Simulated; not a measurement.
The numbers below are computed, except where a source is named.
Species: H. Configuration: 1s1 (the NIST ground configuration).

Level of theory: scalar-relativistic Kohn-Sham, r2SCAN, spin-polarised, spherical densities, finite nucleus; open shells are filled with parallel spins first; meta-GGA in the generalised Kohn-Sham scheme; Gaussian nuclear charge, rms radius 0.8783 fm (a radial shooting solver on a logarithmic mesh with Libxc functionals).

Energy parts (hartree):
total: -0.50018
kinetic: 0.50019
electron-nucleus: -1.00001
Hartree: 0.31035
exchange-correlation: -0.31071

Orbitals (lengths in bohr, moments of r in powers of bohr; r(max) is where P^2 peaks):
orbital  occ.  eigenvalue (hartree)  r(max)  <r^4>
1s up       1              -0.29495  0.9863  25.17

The highest occupied level is 1s up at -8.026 eV. The spin density at the nucleus is 0.3264 e/bohr^3 (1s 0.3264). Summed over all electrons, <r^2> = 3.105 bohr^2, which gives a Langevin (diamagnetic) susceptibility term of -2.46 x 10^-6 cm^3/mol. The density falls to 0.001 e/bohr^3 at r = 2.90 bohr.

Run time: the calculation behind this took 0.05 s of wall time on one thread (processor not recorded).
